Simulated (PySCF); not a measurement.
Compound: C2H7NSi2Te.
Numbering: `[CH:1]#[C:2][Si@@H:3]([TeH:4])[SiH2:5][NH2:6]` (hydrogens: H7 on C1; H8 on Si3; H9 on Te4; H10, H11 on Si5; H12, H13 on N6)

Method: PySCF 2.14.0, PBE0-D3(BJ)/def2-SVP geometry optimisation, gas phase, def2 core potentials past Kr; density fitting, grid level 1; the optimiser is geomeTRIC in internal coordinates, started from a GFN2-xTB structure with every atom displaced at random (about 0.01 Å).

Step 7: E = -26707.7023 eV
```
atom  x, y, z in Å  |  force x, y, z in eV/Å
C1      1.4430    2.3732    0.0300    0.080  -0.033  -0.005
C2      1.3059    1.2015   -0.2765   -0.072   0.037  -0.015
Si3     0.9133   -0.5415   -0.7008   -0.006  -0.004   0.015
Te4     1.5501   -2.0773    1.1794    0.019   0.022  -0.015
Si5    -1.4182   -0.6395   -0.9076   -0.007  -0.029  -0.038
N6     -1.9982    0.0883    0.5509    0.022  -0.002   0.035
H7      1.6028    3.4026    0.2977   -0.018   0.008   0.002
H8      1.6515   -0.9164   -1.9422    0.023  -0.001   0.007
H9      3.1703   -1.8895    0.8323   -0.014  -0.013   0.017
H10    -1.8023    0.0095   -2.2095   -0.008   0.009   0.019
H11    -1.8871   -2.0577   -0.9713   -0.010   0.004  -0.007
H12    -1.5328    0.9246    0.8888   -0.002   0.005  -0.010
H13    -2.9871    0.1048    0.7731   -0.007  -0.006  -0.006
```

Step 8: E = -26707.7062 eV
```
atom  x, y, z in Å  |  force x, y, z in eV/Å
C1      1.4394    2.3902   -0.0297    0.092  -0.048  -0.004
C2      1.3130    1.2142   -0.3249   -0.048   0.048  -0.022
Si3     0.9195   -0.5361   -0.7174   -0.038   0.011   0.050
Te4     1.4769   -2.0164    1.2314    0.017   0.018  -0.025
Si5    -1.4101   -0.6083   -0.9288   -0.017  -0.086  -0.073
N6     -1.9681    0.0187    0.5846    0.036   0.022   0.062
H7      1.5934    3.4224    0.2307   -0.025   0.013  -0.001
H8      1.6773   -0.9668   -1.9270    0.031   0.018  -0.006
H9      3.1055   -1.9001    0.8947   -0.001  -0.016   0.022
H10    -1.8090    0.1248   -2.1806   -0.006   0.017   0.031
H11    -1.8801   -2.0200   -1.0794   -0.022   0.015  -0.007
H12    -1.4931    0.8295    0.9691   -0.008   0.006  -0.011
H13    -2.9537    0.0306    0.8217   -0.012  -0.018  -0.014
```

**Question.** Estimate the geometry and energy of step 9. (The exact step hangs on the optimiser's Hessian estimate; all steps are aligned on step 8, rigid shifts and turns removed.)

**Answer.** E = -26707.7123 eV, largest force 0.171 eV/Å
```
atom  x, y, z in Å  |  force x, y, z in eV/Å
C1      1.4588    2.4177   -0.1183    0.081  -0.051  -0.008
C2      1.3242    1.2374   -0.3923   -0.002   0.038  -0.020
Si3     0.9234   -0.5223   -0.7363   -0.064   0.048   0.098
Te4     1.3717   -1.9250    1.2982   -0.011   0.011  -0.022
Si5    -1.4048   -0.5671   -0.9559   -0.016  -0.138  -0.101
N6     -1.9300   -0.0950    0.6261    0.037   0.048   0.076
H7      1.6150    3.4536    0.1257   -0.024   0.010  -0.009
H8      1.7116   -1.0197   -1.8985    0.031   0.028  -0.021
H9      3.0100   -1.9060    0.9941    0.021  -0.015   0.017
H10    -1.8290    0.2856   -2.1197    0.005   0.021   0.035
H11    -1.8801   -1.9580   -1.2320   -0.031   0.023  -0.008
H12    -1.4488    0.6814    1.0704   -0.016   0.008  -0.013
H13    -2.9110   -0.0998    0.8827   -0.013  -0.030  -0.024
```

The energy changes by -0.0062 eV. The first-order estimate −F·Δx gives -0.0077 eV and the mean of the old and new forces, exact on a quadratic surface, -0.0062 eV. The step makes an angle of 85° with the force vector and moves no atom by more than 0.185 Å.

What follows is the cost of the whole optimisation. The run took 2.8 min wall on one thread of an AMD EPYC 7B13, shared host, and the process peaked at 0.56 GiB of memory.
